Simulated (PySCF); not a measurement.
A survey of ¹⁹F NMR shifts

Method: structure optimised with GFN2-xTB, shielding tensors at PBE0/pcSseg-1 (GIAO), in PySCF 2.14.0 with density-fitted response routines (fast rotation and ring inversion assumed for equivalent nuclei, in vacuum, non-relativistic, a single conformation).

Shieldings were converted by a linear fit to measured shifts: ¹⁹F: δ = 146.13 − 0.903σ +14.6 on sp3 carbon (rms 6.0 ppm, 223 shifts, 7.0 ppm with the 5 outliers that the fit left out vs CFCl3, solution or neat liquid). Occasional misses reach two or three times the rms, and more in compound classes unlike the fitted ones.

(1) Give the ¹⁹F shifts of `FC(F)O[C@H]([SiH3])C[SiH3]`, `FC(F)=C(F)C(F)=C(F)F`.

(2) Order these by ¹⁹F shift, lowest first.
A. CC(C)[Si](O)(O)CF
B. F[C@H]1C[C@@H](N[SiH3])C1
C. CO[C@@H](F)[C@H](C)O[SiH3]

## Answers

(1) 
```
                                                     compound                   environment  δ (ppm)
      [F:1][CH:2]([F:3])[O:4][C@H:5]([SiH3:6])[CH2:7][SiH3:8]   F3: fluorine of a CF2 group    -68.3
      [F:1][CH:2]([F:3])[O:4][C@H:5]([SiH3:6])[CH2:7][SiH3:8]   F1: fluorine of a CF2 group    -80.6
[F:1][C:2]([F:3])=[C:4]([F:5])[C:6]([F:7])=[C:8]([F:9])[F:10]  F3/10: vinylic fluorine (×2)    -94.8
[F:1][C:2]([F:3])=[C:4]([F:5])[C:6]([F:7])=[C:8]([F:9])[F:10]   F1/9: vinylic fluorine (×2)   -110.5
[F:1][C:2]([F:3])=[C:4]([F:5])[C:6]([F:7])=[C:8]([F:9])[F:10]   F5/7: vinylic fluorine (×2)   -203.0
```

(2) A (-278.7 ppm, fluorine on an sp3 carbon), B (-163.9 ppm, fluorine on an sp3 carbon), C (-148.2 ppm, fluorine on an sp3 carbon).

Cost: 5 timed runs behind this (PBE0/pcSseg-1 NMR shielding; inputs of 10 to 19 atoms) took 18 to 63 s of wall time each (median 38 s), on one thread of various Arm Neoverse processors (where recorded). Some hosts were shared with other jobs.
